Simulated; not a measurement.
Calculated with an electronic-structure code (gas phase, PBE0-D4/def2-TZVP geometries, no zero-point term in ΔE). CCSD(T)/CBS is the MP2 limit (def2-TZVPP, def2-QZVPP) plus CCSD(T) − MP2 in def2-TZVPP, frozen cores. DFT in def2-TZVPP. Each species was taken in one conformer, which may not be the lowest.

`CCB(F)CC` + `S=CS` → `CCB(F)S` + `CCC=S`  (formal exchange of groups at a B–C bond)

CCSD(T)/CBS gives -63.7 kJ/mol.

Another level gave -54.8 kJ/mol. Which?
A. PBE/def2-TZVPP
B. B2PLYP/def2-TZVPP
C. r2SCANh-D4/def2-TZVPP
D. SCS-MP2/def2-TZVPP

C. r2SCANh-D4 -54.8, B2PLYP -59.2, SCS-MP2/def2-TZVPP -65.8, PBE -50.7 kJ/mol.

Largest T1 diagnostic among the species: 0.018.

From r2SCAN to r2SCAN0 (25 % exact exchange), in def2-TZVPP and without D4, ΔE moves by −5.2 kJ/mol. Leaving LDA and LC-ωPBE aside and taking each functional with its dispersion term where it has one, the values, not all of them listed here, spread over 12.9 kJ/mol, from PBE-QIDH to BLYP-D4. At CCSD(T), def2-SVP lies −12.1 kJ/mol from the extrapolated value and def2-TZVPP −2.1 kJ/mol.

CCSD(T)/CBS has its own doubt, a few kJ/mol and more with outer-core shells, so smaller differences from it don't rank the levels.

Wall times of runs on species here (5 to 16 atoms): BLYP-D4/def2-TZVPP single point (4 runs), 1.1 to 2.2 s each; PBE0-D4/def2-TZVP vibrational analysis (4 runs), 35 s to 3.4 min each. They ran on 2 to 4 threads of various AMD EPYC, Arm Neoverse and Intel Xeon processors. The hosts were shared, and the program was a development build.
